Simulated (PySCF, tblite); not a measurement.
Isomers of C8H14Si. Calculated harmonic vibrations of the isolated species, GFN2-xTB (tblite), most abundant isotopes, no scaling. Errors from tens to a few hundred cm⁻¹ against measured bands are possible. Modes of hydrogen on silicon can be 10 to 20 % off. One conformer each.

Electronic energies: PBE0/pcSseg-1 single points on the GFN2-xTB geometries (PySCF, gas phase).

```csv
SMILES,"electronic energy, lowest = 0 (kcal/mol)"
CC1=C[C@@H]1[C@]1(C)CC[SiH2]1,22.9
C=CC[C@@]1(C=C)[SiH2][C@@H]1C,14.4
C=C[C@@H]1[SiH2]C[C@H]1C(=C)C,0.0
```

Problem. How do GFN2-xTB zero-point energies change the relative energies?

Solution. 
```json
{"SMILES": "C=C[C@@H]1[SiH2]C[C@H]1C(=C)C", "ZPE (kcal/mol)": "118.8", "of it from modes above 1550 cm⁻¹": "63.5", "electronic (kcal/mol)": "0.0", "with ZPE, lowest = 0 (kcal/mol)": "0.0", "lowest mode (cm⁻¹)": "12i", "rings": "1"}
{"SMILES": "C=CC[C@@]1(C=C)[SiH2][C@@H]1C", "ZPE (kcal/mol)": "118.6", "of it from modes above 1550 cm⁻¹": "63.8", "electronic (kcal/mol)": "14.4", "with ZPE, lowest = 0 (kcal/mol)": "14.3", "lowest mode (cm⁻¹)": "53", "rings": "1"}
{"SMILES": "CC1=C[C@@H]1[C@]1(C)CC[SiH2]1", "ZPE (kcal/mol)": "118.9", "of it from modes above 1550 cm⁻¹": "60.8", "electronic (kcal/mol)": "22.9", "with ZPE, lowest = 0 (kcal/mol)": "22.9", "lowest mode (cm⁻¹)": "36", "rings": "2"}
```

The zero-point energies span 0.3 kcal/mol, from `C=CC[C@@]1(C=C)[SiH2][C@@H]1C` to `CC1=C[C@@H]1[C@]1(C)CC[SiH2]1`. Slightly imaginary modes are left out of the zero-point energy: `C=C[C@@H]1[SiH2]C[C@H]1C(=C)C` 11.5i cm⁻¹. The order is unchanged.

Problem. And how do the electronic energies of GFN2-xTB itself compare?

Solution. `C=C[C@@H]1[SiH2]C[C@H]1C(=C)C` 0.0; `C=CC[C@@]1(C=C)[SiH2][C@@H]1C` 20.8; `CC1=C[C@@H]1[C@]1(C)CC[SiH2]1` 18.9 kcal/mol, lowest = 0. Against the energies above, taken from the same isomer `C=C[C@@H]1[SiH2]C[C@H]1C(=C)C`, the largest difference is 6.4 kcal/mol.

Wall times with 23 atoms in the input: PBE0/pcSseg-1 NMR shielding in PySCF (3 runs), 39 s to 2.4 min each. They ran on one thread of various Arm Neoverse and Intel Xeon processors. Each time covers all that its run computed. The hosts were shared with other jobs, which can slow a run.
